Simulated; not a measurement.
Computed with an electronic-structure code on PBE0-D4/def2-TZVP structures; ΔE is electronic, products minus reactants. CCSD(T)/CBS adds triple-zeta CCSD(T) − MP2 to the extrapolated MP2 energy (def2 sets, frozen cores). DFT in def2-TZVPP. For Ge outer-core shells are correlated without core-valence functions, which leaves a few kJ/mol of doubt a bond. Scalar relativity is left out up to krypton. One conformer a species, not always the lowest.

Reaction (substitution at a C–N bond): `C[N]1[CH2][AlH]1` + `[NH2][Ge][SH]` → `C[S][Ge][NH2]` + `[CH2]1[NH][AlH]1`

```
           species  PBE-D4 energy (Eh)
`C[N]1[CH2][AlH]1`          -376.70085
   `[NH2][Ge][SH]`         -2531.29304
   `C[S][Ge][NH2]`         -2570.56205
`[CH2]1[NH][AlH]1`          -337.43207
```

Problem. Work out ΔE.

Solution. ΔE = (-2570.56205) + (-337.43207) − (-376.70085) − (-2531.29304) = -0.00023 Eh = -0.01 eV. CCSD(T)/CBS gives -0.05 eV.

Largest T1 diagnostic among the species: 0.015.

Wall-clock times of runs on species here (6 to 10 atoms): PBE-D4/def2-TZVPP single point (4 runs), 0.95 to 2.9 s each; PBE0-D4/def2-TZVP vibrational analysis (3 runs), 29 s to 2.3 min each. They ran on 2 to 4 threads of AMD EPYC 7R13 or Arm Neoverse V2. The hosts were shared, and the program was a development build.
